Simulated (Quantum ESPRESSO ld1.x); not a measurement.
The numbers below are computed, except where a source is named.
Task: All-electron atom: Th3+ in [Rn] 5f1 (the NIST ground configuration). Level of theory: scalar-relativistic Kohn-Sham, LDA (Slater exchange, Perdew-Wang correlation), spin-polarised, spherical densities, point nucleus; open shells are filled with parallel spins first (ld1.x of Quantum ESPRESSO 7.5). Some entries of the table are withheld. Estimate them.

| orbital | occ. | eigenvalue (Ry) | <r^2> (bohr^2) | <1/r> (bohr^-1) |
|---|---|---|---|---|
| 1s down | 1 | -8084.83 | 0.0002782 | 118.2 |
| 1s up | 1 | -8084.83 | 0.0002782 | 118.2 |
| 2s up | 1 | -1500.37 | 0.004171 | 27.83 |
| 2s down | 1 | -1500.37 | 0.004171 | 27.83 |
| 2p up | 3 | -1255.67 | 0.003691 | 23.48 |
| 2p down | 3 | -1255.67 | 0.003691 | 23.48 |
| 3s up | 1 | -376.986 | 0.02673 | 10.27 |
| 3s down | 1 | -376.981 | 0.02673 | 10.27 |
| 3p up | 3 | -308.708 | 0.02845 | 9.041 |
| 3p down | 3 | -308.703 | 0.02845 | 9.041 |
| 3d up | 5 | -247.542 | 0.02365 | 8.412 |
| 3d down | 5 | -247.538 | 0.02365 | 8.412 |
| 4s up | 1 | -95.6985 | 0.1242 | 4.474 |
| 4s down | 1 | -95.6946 | 0.1242 | 4.473 |
| 4p up | 3 | -73.3823 | 0.1445 | 3.952 |
| 4p down | 3 | -73.3788 | 0.1445 | 3.952 |
| 4d up | 5 | -50.2860 | 0.1583 | 3.569 |
| 4d down | 5 | -50.2822 | 0.1583 | 3.569 |
| 4f up | 7 | -25.5379 | 0.1611 | 3.221 |
| 4f down | 7 | -25.5325 | 0.1611 | 3.221 |
| 5s up | 1 | -22.1408 | 0.5432 | 1.999 |
| 5s down | 1 | -22.1221 | 0.5428 | 2.000 |
| 5p up | 3 | -15.3280 | 0.6931 | 1.725 |
| 5p down | 3 | -15.3032 | 0.6923 | 1.726 |
| 5d up | 5 | -8.02991 | 0.9888 | 1.416 |
| 5d down | 5 | -7.99753 | 0.9873 | 1.417 |
| 6s up | 1 | -4.83075 | 2.642 | (1) |
| 6s down | 1 | -4.79196 | 2.648 | (2) |
| 6p up | 3 | (3) | 3.898 | (4) |
| 6p down | 3 | (5) | 3.918 | (6) |
| 5f up | 1 | -1.70286 | 2.994 | 0.8411 |
| 5f down | 0 | -1.66689 | 3.033 | 0.8383 |

Result: 
(1) 6s up <1/r> (bohr^-1): 0.8531
(2) 6s down <1/r> (bohr^-1): 0.8520
(3) 6p up eigenvalue (Ry): -3.18115
(4) 6p up <1/r> (bohr^-1): 0.6900
(5) 6p down eigenvalue (Ry): -3.14849
(6) 6p down <1/r> (bohr^-1): 0.6880

Run time: the run behind this took 1 s of wall time on one thread of Intel Xeon at 2.6 GHz. The host was shared with other jobs, which can slow a run.
